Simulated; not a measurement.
Zn2+, 28 electrons, occupied as [Ar] 3d10.

All-electron calculation, scalar-relativistic Kohn-Sham, RPBE, spin-polarised, spherical densities, point nucleus. Program: a radial shooting solver on a logarithmic mesh with Libxc functionals.

Energy parts (eV):
total: -48849.908
kinetic: 49628.790
electron-nucleus: -117130.524
Hartree: 20592.259
exchange-correlation: -1940.432

Orbitals (lengths in bohr, moments of r in powers of bohr; r(90%) holds 90 % of the orbital's charge):
orbital  occ.  eigenvalue (eV)  r(90%)      <r>
1s          2        -9547.716  0.0899  0.05030
2s          2        -1178.954   0.350   0.2261
2p          6        -1024.395   0.324   0.1982
3s          2        -150.1338    1.02   0.6816
3p          6        -104.2498    1.10   0.7138
3d         10         -30.7292    1.53   0.8800
4s          0         -22.9587    3.32    2.239
4p          0         -15.7225    4.05    2.719

The highest occupied level is 3d at -30.729 eV. Summed over all electrons, <r^2> = 15.30 bohr^2, which gives a Langevin (diamagnetic) susceptibility term of -12.1 x 10^-6 cm^3/mol. For comparison, the ionisation energy in NIST's Atomic Spectra Database is 39.723 eV (measured). In exact Kohn-Sham theory the highest level is minus the ionisation energy, but local and semilocal functionals leave it too shallow, through self-interaction and a potential that decays too fast; potentials with the right tail come closer. The density falls to 0.001 e/bohr^3 at r = 2.90 bohr.

Time and hardware: the calculation behind this took 0.17 s (wall time) on one thread (processor not recorded).
